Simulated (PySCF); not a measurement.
Two-component Hartree-Fock for Og (oganesson, neutral)

Start: [Rn] 5f14 6d10 7s2 7p6. Calculated with PySCF 2.14 in dyall-v3z with one added diffuse shell each of s, p, d, f type (31s30p21d14f, 324 functions): generalised Hartree-Fock with the X2C-1e Hamiltonian and a Gaussian nucleus; spin-orbit coupling (SO) screened by Boettger's factors.

| spinor shell | electrons | ε, screened SO (eV) | weight of nominal j (screened SO) | rms radius, screened SO (bohr) |
| --- | --- | --- | --- | --- |
| 1s1/2 | 2 | -222176.4 | 1.000 | 0.00966 |
| 2s1/2 | 2 | -46655.3 | 1.000 | 0.0399 |
| 2p1/2 | 2 | -45600.7 | 1.000 | 0.0321 |
| 2p3/2 | 4 | -30920.8 | 1.000 | 0.0459 |
| 3s1/2 | 2 | -12795.4 | 1.000 | 0.104 |
| 3p1/2 | 2 | -12256.5 | 1.000 | 0.0973 |
| 3p3/2 | 4 | -8647.4 | 1.000 | 0.124 |
| 3d3/2 | 4 | -7802.9 | 1.000 | 0.106 |
| 3d5/2 | 6 | -7223.1 | 1.000 | 0.112 |
| 4s1/2 | 2 | -3829.1 | 1.000 | 0.222 |
| 4p1/2 | 2 | -3556.2 | 1.000 | 0.218 |
| 4p3/2 | 4 | -2500.0 | 1.000 | 0.265 |
| 4d3/2 | 4 | -2077.0 | 1.000 | 0.257 |
| 4d5/2 | 6 | -1912.7 | 1.000 | 0.269 |
| 4f5/2 | 6 | -1356.0 | 1.000 | 0.247 |
| 4f7/2 | 8 | -1307.4 | 1.000 | 0.252 |
| 5s1/2 | 2 | -1083.4 | 1.000 | 0.434 |
| 5p1/2 | 2 | -955.07 | 1.000 | 0.440 |
| 5p3/2 | 4 | -642.84 | 1.000 | 0.530 |
| 5d3/2 | 4 | -454.16 | 1.000 | 0.556 |
| 5d5/2 | 6 | -409.79 | 1.000 | 0.581 |
| 6s1/2 | 2 | -244.11 | 1.000 | 0.858 |
| 6p1/2 | 2 | -192.09 | 1.000 | 0.902 |
| 5f5/2 | 6 | -177.67 | 1.000 | 0.651 |
| 5f7/2 | 8 | -167.23 | 1.000 | 0.665 |
| 6p3/2 | 4 | -114.56 | 1.000 | 1.12 |
| 6d3/2 | 4 | -48.227 | 1.000 | 1.35 |
| 6d5/2 | 6 | -40.628 | 1.000 | 1.43 |
| 7s1/2 | 2 | -35.236 | 1.000 | 1.95 |
| 7p1/2 | 2 | -20.062 | 1.000 | 2.21 |
| 7p3/2 | 4 | -8.314 | 1.000 | 3.18 |

| quantity | screened SO |
| --- | --- |
| E (hartree) | -54747.81413 |
| M_J | 0 |
| ⟨J²⟩ | 0.000 |
| ⟨L²⟩ | 1.899 |
| ⟨S²⟩ | 1.899 |

Breit and QED terms are absent; they matter most for the inner s and p1/2 levels.

Densities and radii are taken from the X2C orbitals without a picture-change correction, which distorts them close to the nucleus.

Cost: a run of the PySCF calculation behind this took 68 s of wall time on 8 threads of Intel Xeon Platinum 8488C. The host was shared with other jobs. Work shared with other runs, such as the integrals, isn't counted.
